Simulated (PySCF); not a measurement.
Isomers of C5H9NS, mass 115.046 u with the commonest isotopes. Theory: PBE0/def2-SVPD in PySCF (dipole) on a GFN2-xTB geometry, gas phase. One conformer each, none proved a minimum here; rigid rotors.

Question: Order these by rotational constant C, largest first.
A. `[NH2:1][C:2](=[S:3])[CH2:4][CH:5]1[CH2:6][CH2:7]1` with H–N1–C2–S3 -1° and -178°, N1–C2–C4–C5 -36°, C2–C4–C5–C6 160°
B. `[CH2:1]=[C:2](/[CH:3]=[N:4]\[CH3:5])[S:6][CH3:7]` with C1–C2–C3–N4 -57°, C1–C2–S6–C7 147°
C. `[CH2:1]=[N:2][CH2:3][C@@H:4]1[CH2:5][C@@H:6]1[SH:7]` with C1–N2–C3–C4 121°, N2–C3–C4–C5 140°, C5–C6–S7–H -114°
D. `[CH3:1]/[N:2]=[CH:3]/[CH:4]=[CH:5]\[S:6][CH3:7]` with N2–C3–C4–C5 1°, C4–C5–S6–C7 179°

Answer: B (1213 MHz), C (1172 MHz), D (1129 MHz), A (969.3 MHz).

Question: Order these by dipole moment, smallest first.
A. `[CH2:1]=[C:2](/[CH:3]=[N:4]\[CH3:5])[S:6][CH3:7]` with C1–C2–C3–N4 -57°, C1–C2–S6–C7 147°
B. `[CH3:1]/[N:2]=[CH:3]/[CH:4]=[CH:5]\[S:6][CH3:7]` with N2–C3–C4–C5 1°, C4–C5–S6–C7 179°
C. `[CH2:1]=[N:2][CH2:3][C@@H:4]1[CH2:5][C@@H:6]1[SH:7]` with C1–N2–C3–C4 121°, N2–C3–C4–C5 140°, C5–C6–S7–H -114°
D. `[NH2:1][C:2](=[S:3])[CH2:4][CH:5]1[CH2:6][CH2:7]1` with H–N1–C2–S3 -1° and -178°, N1–C2–C4–C5 -36°, C2–C4–C5–C6 160°

Answer: B (0.71 D), A (1.16 D), C (3.27 D), D (4.90 D).

Question: Order these by out-of-plane moment Σ m c² = (Ia + Ib − Ic)/2, smallest first.
A. `[CH2:1]=[N:2][CH2:3][C@@H:4]1[CH2:5][C@@H:6]1[SH:7]` with C1–N2–C3–C4 121°, N2–C3–C4–C5 140°, C5–C6–S7–H -114°
B. `[NH2:1][C:2](=[S:3])[CH2:4][CH:5]1[CH2:6][CH2:7]1` with H–N1–C2–S3 -1° and -178°, N1–C2–C4–C5 -36°, C2–C4–C5–C6 160°
C. `[CH3:1]/[N:2]=[CH:3]/[CH:4]=[CH:5]\[S:6][CH3:7]` with N2–C3–C4–C5 1°, C4–C5–S6–C7 179°
D. `[CH2:1]=[C:2](/[CH:3]=[N:4]\[CH3:5])[S:6][CH3:7]` with C1–C2–C3–N4 -57°, C1–C2–S6–C7 147°

Answer: C (3.18 u·Å²), B (11.15 u·Å²), A (21.59 u·Å²), D (31.33 u·Å²).

```csv
SMILES,point group,Ia (u·Å²),Ib (u·Å²),Ic (u·Å²),κ,μa (D),μb (D),μc (D)
C=NC[C@@H]1C[C@@H]1S,C1,148.98,325.44,431.24,-0.66,2.40,2.21,0.25
C=C(/C=N\C)SC,C1,148.44,330.75,416.53,-0.71,0.01,0.07,1.15
NC(=S)CC1CC1,C1,85.13,458.56,521.40,-0.95,4.32,2.30,0.01
C/N=C/C=C\SC,near Cs,125.35,328.62,447.61,-0.72,0.16,0.69,0.04
```

Timing: 4 timed runs behind this (TDDFT PBE0/def2-SVPD; inputs of 16 atoms) needed 30 to 73 s of wall time each, on one thread of various AMD EPYC and Arm Neoverse processors (where recorded). Some hosts were shared with other jobs.
